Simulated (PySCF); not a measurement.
Simulated Cl 2p region for `FC(F)(F)B(Cl)Cl` (BCl2(CF3)), binding energy against the vacuum level.

Every computed line was given a Gaussian of 0.8 eV full width at half maximum and an area set by the number of equivalent atoms (split 2:1 within a doublet); the highest printed point is 100. Method used: delta-SCF UKS SCAN, pcX-2 on the ionised atom, pcseg-1 elsewhere, spin-free X2C (PySCF 2.14.0).

binding energy (eV), intensity and a bar:
```
    206.3          0 
    206.4          1 
    206.5          2 
    206.6          4 #
    206.7          8 ##
    206.8         14 ####
    206.9         25 #######
    207.0         39 ############
    207.1         56 #################
    207.2         73 ######################
    207.3         89 ###########################
    207.4         98 ##############################
    207.5        100 ##############################
    207.6         93 ############################
    207.7         80 ########################
    207.8         62 ###################
    207.9         45 #############
    208.0         30 #########
    208.1         18 #####
    208.2         11 ###
    208.3          8 ##
    208.4          8 ##
    208.5         10 ###
    208.6         16 #####
    208.7         23 #######
    208.8         32 ##########
    208.9         41 ############
    209.0         47 ##############
    209.1         50 ###############
    209.2         49 ###############
    209.3         44 #############
    209.4         36 ###########
    209.5         27 ########
    209.6         19 ######
    209.7         12 ####
    209.8          7 ##
    209.9          4 #
    210.0          2 
    210.1          1 
    210.2          0 
    210.3          0
```

**Question.** How many maxima does the curve show, and how many computed lines lie under it?

**Answer.** The curve has 2 maxima (at 207.5 and 209.1 eV). Under it lie 2 lines from 1 inequivalent chlorine site, drawn as a 2p3/2, 2p1/2 pair.

**Question.** Decompose the envelope and assign each component. Bonds: B1–Cl2, B1–Cl3, B1–C4, C4–F5, C4–F6, C4–F7.

**Answer.** 
```json
{"position (eV)": "207.47", "relative area": "1.33", "line": "Cl 2p3/2", "atoms": "Cl2/Cl3", "environment": "chlorine bonded to B"}
{"position (eV)": "209.12", "relative area": "0.67", "line": "Cl 2p1/2", "atoms": "Cl2/Cl3", "environment": "chlorine bonded to B"}
```

The curve has no shake-up lines and no vibrational structure. One atom of each set of topologically equivalent atoms was ionised and stands for the set; in this conformer not all members are related by symmetry, and their own values weren't computed. 2p3/2 and 2p1/2 are the ΔSCF energy of one spin-free 2p hole plus the eigenvalues of a spin–orbit and ligand-field matrix of the shell. 2p1/2 minus 2p3/2 (ligand field included): Cl 1.65 eV. Isolated species at its PBE0-D3(BJ)/def2-SVP geometry, gas phase.

The PySCF run behind this (7 atoms in its input) took 46 s of wall time on one thread of Intel Xeon at 2.5 GHz, with a peak memory of 0.44 GiB. The host was shared, so the time is rough.
